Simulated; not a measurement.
Basis sets compared for cis-OsMe2(PF3)4 (C₂H₆F₁₂OsP₄). Total charge 0; singlet. Geometry r2SCAN-D4/def2-SVP. The program on 2 threads of AMD EPYC 7R13 on a shared host and a share (18 GiB) of an NVIDIA H100 80GB HBM3; times are rough, and most runs start from earlier orbitals.

Cartesian coordinates in Å:
```
C 1.164 1.277 -1.241
C -1.723 1.243 -0.104
F -0.820 -1.691 2.891
F -1.431 -2.987 0.966
F -2.764 -1.110 1.621
F 1.834 -2.885 -0.448
F 2.493 -1.786 1.581
F 3.216 -0.933 -0.535
F -0.162 1.382 3.048
F 0.496 2.870 1.295
F 2.106 1.370 2.231
F -2.010 -1.804 -1.998
F 0.232 -1.697 -2.879
F -1.184 0.229 -2.950
Os 0.028 -0.125 0.067
P -1.232 -1.459 1.370
P 1.870 -1.414 0.163
P 0.622 1.339 1.670
P -0.725 -0.876 -1.916
H 1.523 0.794 -2.163
H 2.065 1.670 -0.745
H 0.523 2.126 -1.521
H -2.601 0.742 -0.542
H -1.463 2.103 -0.737
H -2.059 1.621 0.875
```

In the def2 sets Os takes a core potential; there is no spin–orbit coupling. Single mean-field runs in def2-TZVP are fitted with def2-universal-jkfit.

Binding counts from free atoms (C triplet, F doublet, Os quintet, P quartet, H doublet) in the same basis, without a counterpoise term.

| level | functions | energy (Eh) | HOMO (eV) | LUMO (eV) | binding per atom (eV) | wall time |
| --- | --- | --- | --- | --- | --- | --- |
| PBE-D4/def2-SVP | 330 | -2731.3550 | -6.86 | -1.75 | 4.19 | 3.1 s |
| PBE0-D4/def2-SVP | 330 | -2731.3916 | -8.23 | -0.96 | 3.97 | 6 s |

**Question.** Estimate the rows for PBE-D4/def2-TZVP (with forces), PBE0-D4/def2-TZVP.

**Answer.** 
```tsv
level	functions	energy (Eh)	HOMO (eV)	LUMO (eV)	binding per atom (eV)	wall time
PBE-D4/def2-TZVP (with forces)	658	-2733.5357	-6.96	-1.99	4.26	9 s
PBE0-D4/def2-TZVP	658	-2733.5685	-8.21	-1.10	4.08	11 s
```
